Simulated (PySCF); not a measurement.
PySCF calculation with shieldings: GIAO PBE0/pcSseg-1 and GFN2-xTB geometry; one averaged value for each set of equivalent atoms, one computed conformer, isolated molecule, non-relativistic Hamiltonian.

Chemical shifts δ = σref − σ; 1H (31.72 ppm), 13C (186.93 ppm) against TMS, all at this level. Shifts are as computed. Against solution values, carbons near 30 ppm lie about +3 ppm off and those near 130 ppm about +5 ppm. Of 1211 compounds with measured shifts, 218 miss one by over three times the rms of a fit or turn the order of signals round; such compounds aren't used in these exercises.

Problem. Order these molecules by the shift of their most deshielded carbon, lowest δ first.
A. CC(C)([SiH3])C(=O)[SiH2][SiH3]
B. C=Cc1oc(C)cp1
C. CCc1ncn([SiH](C)C)n1
D. CO[C@@H](C)[SiH](Cl)Cl

Solution. D (79.5 ppm, sp3 CH bonded to O and Si), C (175.1 ppm, substituted aromatic carbon next to a ring nitrogen), B (205.1 ppm, substituted aromatic carbon next to the ring oxygen), A (251.3 ppm, carbonyl carbon).

Problem. Order these molecules by the shift of their most deshielded carbon-bound hydrogen, lowest δ first.
A. CC(C)([SiH3])C(=O)[SiH2][SiH3]
B. CO[C@@H](C)[SiH](Cl)Cl
C. CCc1ncn([SiH](C)C)n1
D. C=Cc1oc(C)cp1

Solution. A (1.47 ppm, hydrogen on a methyl carbon), B (3.55 ppm, hydrogen on a methyl carbon bonded to O), D (6.93 ppm, hydrogen on an aromatic CH), C (7.95 ppm, hydrogen on an aromatic CH between two ring heteroatoms).

Problem. How many 13C and 1H signals does each give (equivalence by symmetry and fast rotation, but not about amide C–N or C=N bonds)? `CCc1ncn([SiH](C)C)n1`, `CC(C)([SiH3])C(=O)[SiH2][SiH3]`, `C=Cc1oc(C)cp1`, `CO[C@@H](C)[SiH](Cl)Cl`

Solution. CCc1ncn([SiH](C)C)n1: 5 C, 5 H; CC(C)([SiH3])C(=O)[SiH2][SiH3]: 3 C, 4 H; C=Cc1oc(C)cp1: 6 C, 5 H; CO[C@@H](C)[SiH](Cl)Cl: 3 C, 4 H.

Timing: 4 timed runs behind this (PBE0/pcSseg-1 NMR shielding; inputs of 15 to 23 atoms) needed 53 s to 2.7 min of wall time each, on one thread of Arm Neoverse V1 or Intel Xeon at 2.5 GHz (where recorded). Some hosts were shared with other jobs, which can slow a run.
